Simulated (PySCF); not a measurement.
Si(Cl)(F)2(NCO) (CClF2NOSi), SMILES O=C=N[Si](F)(F)Cl. Atoms are numbered in the order given.

```xyz
7

O      0.4257     3.4553     0.0000
C      0.1546     2.3223     0.0000
N     -0.1363     1.1553     0.0000
Si    -0.3697    -0.5105     0.0000
F     -1.2183    -0.9325     1.2905
F     -1.2183    -0.9325    -1.2905
Cl     1.3956    -1.5136     0.0000
```
Charge 0, spin multiplicity 1.

The structure is a stationary point at B3LYP-D3(BJ)/def2-SVP. The structure was generated by enumeration, and PubChem lists no compound with its InChIKey, so it may never have been made. Other conformers were not sampled.

All values below come from PBE/def2-TZVP run with PySCF.

ESP charges are fitted to the potential on shells at 1.4 to 2.0 van der Waals radii. Atomic charges (e):

```csv
atom,ESP fit,Löwdin,meta-Löwdin
O1,[?],0.24,-0.29
C2,[?],-0.33,0.49
N3,-0.25,0.10,-0.50
Si4,0.39,-0.45,1.46
F5,[?],0.06,-0.46
F6,[?],0.06,-0.46
Cl7,-0.05,0.32,-0.24
```

Question: Fill in the missing entries. (An estimate is asked for; the answer gives what the named calculation found.)

Answer: 
- O1, ESP fit: -0.29
- C2, ESP fit: 0.49
- F5, ESP fit: -0.15
- F6, ESP fit: -0.15

Question: Give the Mayer and Wiberg (Löwdin basis) orders of the bonds. (The exact figures need the calculation; the answer reports its results.)

Answer: 
```tsv
bond	Mayer	Wiberg
O1–C2	2.17	2.86
C2–N3	2.00	2.42
N3–Si4	1.17	1.34
Si4–F5	1.21	1.76
Si4–F6	1.21	1.76
Si4–Cl7	1.26	1.89
```
